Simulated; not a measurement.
Isolated molecules relaxed with PBE0-D4/def2-TZVP; ΔE leaves out vibrations. CCSD(T)/CBS is the MP2 limit (def2-TZVPP, def2-QZVPP) plus CCSD(T) − MP2 in def2-TZVPP, frozen cores. Functionals use def2-TZVPP. B3LYP here is the variant with VWN-RPA as its local correlation; programs differ in this. Scalar relativity is left out up to krypton. Each species was taken in one conformer, which may not be the lowest.

`[CH3][Zn][CH2]C=O` → `[ZnH][CH2]C1CO1`  (isomerisation)

`[CH3][Zn][CH2]C=O`:

Cartesian coordinates in Å:
```
C -0.474 -1.459 1.909
Zn -0.291 -0.469 0.256
C -0.107 0.507 -1.451
C 0.826 1.621 -1.243
O 2.029 1.562 -1.351
H 0.357 -2.158 2.032
H -0.477 -0.782 2.766
H -1.405 -2.030 1.922
H -1.100 0.851 -1.751
H 0.293 -0.221 -2.161
H 0.349 2.578 -0.929
```

`[ZnH][CH2]C1CO1`:

```xyz
11

Zn   -0.105    0.049    1.958
C     0.345    1.091    0.342
C     0.499    0.039   -0.706
C    -0.615   -0.823   -1.084
O     0.396   -1.326   -0.219
H    -0.454   -0.688    3.269
H    -0.416    1.827    0.070
H     1.281    1.635    0.496
H     1.300    0.139   -1.436
H    -1.587   -0.660   -0.622
H    -0.645   -1.283   -2.068
```

Q: Is it downhill or uphill in electronic energy at CCSD(T)/CBS, and by how much? (Estimate.)

A: the program gave: Uphill: ΔE = +135.8 kJ/mol.

Q: What do these levels give: B3LYP-D4, ωB97X-V, ωB97M-V, B2PLYP, PBE, HF/def2-TZVPP, MP2/def2-TZVPP, CCSD/def2-TZVPP, CCSD(T)/def2-TZVPP, HF/def2-QZVPP, MP2/def2-QZVPP, HF/CBS(def2)? (Best estimate.)

A: Computed: B3LYP-D4 144.7, ωB97X-V 123.2, ωB97M-V 128.8, B2PLYP 146.2, PBE 137.5, HF/def2-TZVPP 148.3, MP2/def2-TZVPP 135.3, CCSD/def2-TZVPP 132.9, CCSD(T)/def2-TZVPP 132.9, HF/def2-QZVPP 149.3, MP2/def2-QZVPP 137.3, HF/CBS(def2) 149.5 kJ/mol.

Largest T1 diagnostic among the species: 0.015.

In def2-TZVPP, CCSD(T) changes the Hartree–Fock value by −15.4 kJ/mol (the triples alone add −0.1 kJ/mol) and MP2 by −13.0 kJ/mol. The D4 term adds −6.3 kJ/mol with B3LYP and −3.2 kJ/mol with PBE0; it sums over pairs of atoms, weighted by their polarisabilities, and B3LYP, whose exchange is more repulsive, gets the larger term. From PBE to PBE0 (25 % exact exchange), in def2-TZVPP and without D4, ΔE moves by −6.5 kJ/mol.

Wall times of runs on species here (11 atoms): PBE0-D4/def2-TZVPP single point (2 runs), 1.7 to 1.9 s each; B3LYP-D4/def2-TZVPP single point (2 runs), 1.9 to 3.3 s each; wB97M-V/def2-TZVPP single point (2 runs), 2.9 to 3.9 s each; wB97X-V/def2-TZVPP single point (2 runs), 3.4 to 3.7 s each; PBE0-D4/def2-TZVP relaxation (2 runs), 9.6 to 15 s each. They ran on one NVIDIA H100 GPU, with 2 threads of AMD EPYC 7R13. The hosts and some GPUs were shared, and the program was a development build.
